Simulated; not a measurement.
Reactions of `C[CH2][GaH][SeH]`.

Isolated molecules relaxed with PBE0-D4/def2-TZVP; ΔE leaves out vibrations. CCSD(T)/CBS adds triple-zeta CCSD(T) − MP2 to the extrapolated MP2 energy (def2 sets, frozen cores). This one scheme is used for every species. Functionals use def2-TZVPP. B3LYP here is the variant with VWN-RPA as its local correlation; programs differ in this. For Ga, Se outer-core shells are correlated without core-valence functions, which leaves a few kJ/mol of doubt a bond. Scalar relativity is left out up to krypton. Each species was taken in one conformer, which may not be the lowest.

```csv
reaction,CCSD(T)/CBS(def2) (eV)
`C[CH2][GaH][SeH]` + `CCCl` → `Cl[CH2][GaH][SeH]` + propane,0.11
`C[CH2][GaH][SeH]` + H₂O → `[OH][GaH][SeH]` + ethane,?
`C[CH2][GaH][SeH]` + `BN=CO` → `B/N=C\OCC` + `[GaH2][SeH]`,?
`C[CH2][GaH][SeH]` + NH₃ → `C[CH2][GaH][NH2]` + H₂Se,0.71
`C[CH2][GaH][SeH]` + `FCCCl` → `[F][GaH][SeH]` + `CCCCCl`,-1.54
`C[CH2][GaH][SeH]` + `[ZnH2]` → `[GaH2][SeH]` + `C[CH2][ZnH]`,0.20
`C[CH2][GaH][SeH]` + HCl → `C[CH2][GaH][Cl]` + H₂Se,-0.11
`C[CH2][GaH][SeH]` + HCl → `Cl[CH2][GaH][SeH]` + CH₄,0.19
`C[CH2][GaH][SeH]` + `CCl` → `Cl[CH2][GaH][SeH]` + ethane,0.01
`C[CH2][GaH][SeH]` + NH₃ → `[NH2][GaH][SeH]` + ethane,?
```

**Question.** Fill in the missing values. (Best estimate.)

**Answer.** The calculation gave: `C[CH2][GaH][SeH]` + H₂O → `[OH][GaH][SeH]` + ethane: -0.71 eV; `C[CH2][GaH][SeH]` + `BN=CO` → `B/N=C\OCC` + `[GaH2][SeH]`: +0.78 eV; `C[CH2][GaH][SeH]` + NH₃ → `[NH2][GaH][SeH]` + ethane: -0.57 eV.

Largest T1 diagnostic: 0.016, for `[ZnH2]`.

Wall-clock times of runs on species here (2 to 14 atoms): PBE0-D4/def2-TZVPP single point (23 runs), 0.2 to 4.1 s each; PBE0-D4/def2-TZVP vibrational analysis (19 runs), 0.8 s to 2.8 min each. They ran on 2 to 4 threads of various AMD EPYC, Arm Neoverse and Intel Xeon processors (where recorded). Some hosts were shared, so the times are rough. The program was a development build.
